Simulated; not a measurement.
All-electron atom: Og in [Rn] 5f14 6d9 7s2 7p6 7d1 (a chosen configuration; the ground configuration is not known).

All-electron calculation, scalar-relativistic Kohn-Sham, revPBE, spin-polarised, spherical densities, finite nucleus; open shells are filled with parallel spins first (spin-orbit coupling, left out, can overturn this in heavy ions); Fermi nuclear charge, rms radius 6.14 fm (estimated from 0.836 A^(1/3) + 0.57 fm). Program: a radial shooting solver on a logarithmic mesh with Libxc functionals.

Energy parts (eV):
| part | energy |
|---|---|
| total | -1473683.54 |
| kinetic | 2056599.82 |
| electron-nucleus | -4020984.93 |
| Hartree | 511300.75 |
| exchange-correlation | -20599.19 |

Orbitals (lengths in bohr, moments of r in powers of bohr; r(max) is where P^2 peaks; r(90%) holds 90 % of the orbital's charge):
orbital,occ.,eigenvalue (eV),r(90%),r(max),<r^4>
1s up,1,-222706.3,0.0170,0.004488,4.362e-08
1s down,1,-222706.3,0.0170,0.004488,4.362e-08
2s up,1,-46638.34,0.0591,0.03068,5.091e-06
2s down,1,-46638.28,0.0591,0.03068,5.091e-06
2p up,3,-33547.12,0.0640,0.02960,7.048e-06
2p down,3,-33547.05,0.0640,0.02960,7.048e-06
3s up,1,-12683.23,0.145,0.08998,0.0001844
3s down,1,-12683.20,0.145,0.08998,0.0001844
3p up,3,-9217.753,0.164,0.1006,0.0003032
3p down,3,-9217.721,0.164,0.1006,0.0003032
3d up,5,-7350.393,0.157,0.08394,0.0002504
3d down,5,-7350.340,0.157,0.08394,0.0002504
4s up,1,-3742.966,0.298,0.2001,0.003416
4s down,1,-3742.904,0.298,0.2001,0.003416
4p up,3,-2624.695,0.343,0.2291,0.006019
4p down,3,-2624.643,0.343,0.2291,0.006019
4d up,5,-1916.237,0.363,0.2324,0.007368
4d down,5,-1916.176,0.363,0.2324,0.007367
4f up,7,-1289.022,0.353,0.1949,0.006470
4f down,7,-1288.963,0.353,0.1949,0.006469
5s up,1,-1042.447,0.571,0.3962,0.04733
5s down,1,-1042.314,0.571,0.3962,0.04733
5p up,3,-665.0477,0.675,0.4618,0.09171
5p down,3,-664.9331,0.675,0.4618,0.09170
5d up,5,-401.3150,0.767,0.5062,0.1514
5d down,5,-401.2047,0.767,0.5062,0.1513
6s up,1,-231.0486,1.12,0.7669,0.7042
6s down,1,-230.6867,1.12,0.7665,0.7017
5f up,7,-164.3560,0.907,0.5452,0.2923
5f down,7,-164.1928,0.906,0.5452,0.2912
6p up,3,-120.9777,1.40,0.9340,1.719
6p down,3,-120.3199,1.40,0.9331,1.717
6d up,5,-44.2077,1.85,1.140,5.124
6d down,4,-43.4776,1.85,1.140,5.179
7s up,1,-34.2024,2.48,1.594,16.57
7s down,1,-33.7536,2.48,1.598,16.77
7p up,3,-11.5644,3.62,2.171,75.73
7p down,3,-11.3258,3.62,2.175,75.51
7d up,1,-0.6904,12.0,4.662,9143

The highest occupied level is 7d up at -0.690 eV. The density falls to 0.001 e/bohr^3 at r = 4.78 bohr. Summed over all electrons, <r^2> = 152.8 bohr^2, which gives a Langevin (diamagnetic) susceptibility term of -121 x 10^-6 cm^3/mol.

Time and hardware: the calculation behind this took 0.48 s (wall time) on one thread (processor not recorded).
